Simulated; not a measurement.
`C[Si](F)([SiH3])S`, relaxed with RKS PBE0-D4/def2-TZVP from a PBE-D4/def2-SVP geometry. The force threshold is 0.005 eV/Å; the program also tests the step.

The species carries charge 0 and has multiplicity 1.

Start:

```xyz
12

C     1.128   -1.521    0.226
Si    0.260   -0.066   -0.575
F    -0.287   -0.536   -2.060
Si   -1.597    0.769    0.600
S     1.739    1.492   -0.776
H     0.438   -2.385    0.297
H     2.008   -1.827   -0.376
H     1.474   -1.262    1.248
H    -1.180    1.139    1.998
H    -2.114    2.004   -0.091
H    -2.710   -0.243    0.683
H     0.841    2.437   -1.174
```

```
         step  energy (eV)  largest force (eV/Å)  largest move (Å)
            1  -30449.9456                 1.136             0.000
            2  -30449.9971                 0.735             0.031
            3  -30450.0082                 0.163             0.034
            4  -30450.0106                 0.029             0.022
            5  -30450.0110                 0.018             0.007
            6  -30450.0110                 0.007             0.003
            7  -30450.0110                 0.007             0.005
            8  -30450.0111                 0.016             0.014
 9 (rejected)  -30450.0069                 0.201             0.022
           10  -30450.0112                 0.004             0.011
           11  -30450.0112                 0.005             0.021
12 (rejected)  -30450.0112                 0.011             0.008
           13  -30450.0112                 0.001             0.004
```

End:

```xyz
12

C     1.124   -1.503    0.226
Si    0.252   -0.074   -0.576
F    -0.275   -0.551   -2.018
Si   -1.590    0.765    0.599
S     1.708    1.469   -0.800
H     0.454   -2.363    0.299
H     1.997   -1.797   -0.361
H     1.456   -1.237    1.232
H    -1.178    1.076    1.994
H    -2.060    2.018   -0.052
H    -2.712   -0.212    0.633
H     0.823    2.408   -1.176
```

Hardware: 4 threads of an Arm Neoverse V2 on a shared host. Wall time 48 s, peak host memory 0.66 GiB.
